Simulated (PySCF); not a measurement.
Calculation: TPSSh-D3(BJ)/def2-TZVP // B3LYP-D3(BJ)/def2-TZVP run with PySCF. Gas-phase values, no solvent. One relaxed conformer stands for a flexible species; it need not be the lowest. Delta-SCF ions had no search for a lower state. Excitations are Tamm–Dancoff values on a coarser integration grid. The basis has no diffuse functions, so Rydberg states are missing or too high.

Reference species (SMILES): `COB=O` (neutral, multiplicity 1).

The vertical ionisation energy (Delta-SCF) is 11.20 eV. The T1 excitation (TDA) is 6.94 eV. The HOMO is -8.05 eV.

Changed species: `B=C(O)O`.

Q: What does the change do to the vertical ionisation energy (Delta-SCF), T1 excitation (TDA) and HOMO?

A: the vertical ionisation energy (Delta-SCF) decreases by 3.04 eV, to 8.16 eV; the T1 excitation (TDA) drops by 5.33 eV, to 1.61 eV; the HOMO rises by 2.80 eV, to -5.25 eV.
